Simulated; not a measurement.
Reaction (ligand exchange at the Si–I bond): `CC[SiH2]I` + NH₃ → `CC[SiH2]N` + HI

Program: an electronic-structure code. Geometries: PBE0-D4/def2-TZVP. ΔE: electronic, gas phase. CBS: MP2 limit from def2 TZ/QZ plus the TZ coupled-cluster correction, frozen cores. This one scheme is used for every species. DFT in def2-TZVPP. B3LYP here is the variant with VWN-RPA as its local correlation; programs differ in this. Elements past krypton have def2 core potentials. For I outer-core shells are correlated without core-valence functions, which leaves a few kJ/mol of doubt a bond. Each species was taken in one conformer, which may not be the lowest.

Problem. Is it downhill or uphill in electronic energy at CCSD(T)/CBS, and by how much? (Best estimate.)

Solution. Computed: Uphill: ΔE = +12.1 kcal/mol.

Problem. What do these levels give: PBE-D4, r2SCAN-D4, PBE0-D4, B3LYP-D4, ωB97M-V, B2PLYP, B3LYP, HF/def2-TZVPP, SCS-MP2/def2-TZVPP, CCSD(T)/def2-TZVPP, HF/CBS(def2), MP2/CBS(def2)? (An estimate is asked.)

Solution. The program gave: PBE-D4 12.3, r2SCAN-D4 11.3, PBE0-D4 12.3, B3LYP-D4 10.3, ωB97M-V 10.4, B2PLYP 10.3, B3LYP 9.6, HF/def2-TZVPP 9.6, SCS-MP2/def2-TZVPP 10.7, CCSD(T)/def2-TZVPP 10.1, HF/CBS(def2) 9.4, MP2/CBS(def2) 14.0 kcal/mol.

Largest T1 diagnostic among the species: 0.009.

Wall times of runs on species here (2 to 13 atoms): B97M-V/def2-TZVPP single point (3 runs), 0.9 to 8.5 s each; CCSD(T)/def2-TZVPP single point (4 runs), 0.8 s to 4.4 min each. They ran on 2 to 4 threads of AMD EPYC 7R13 or Arm Neoverse V1 (where recorded). Some hosts were shared, and the program was a development build.
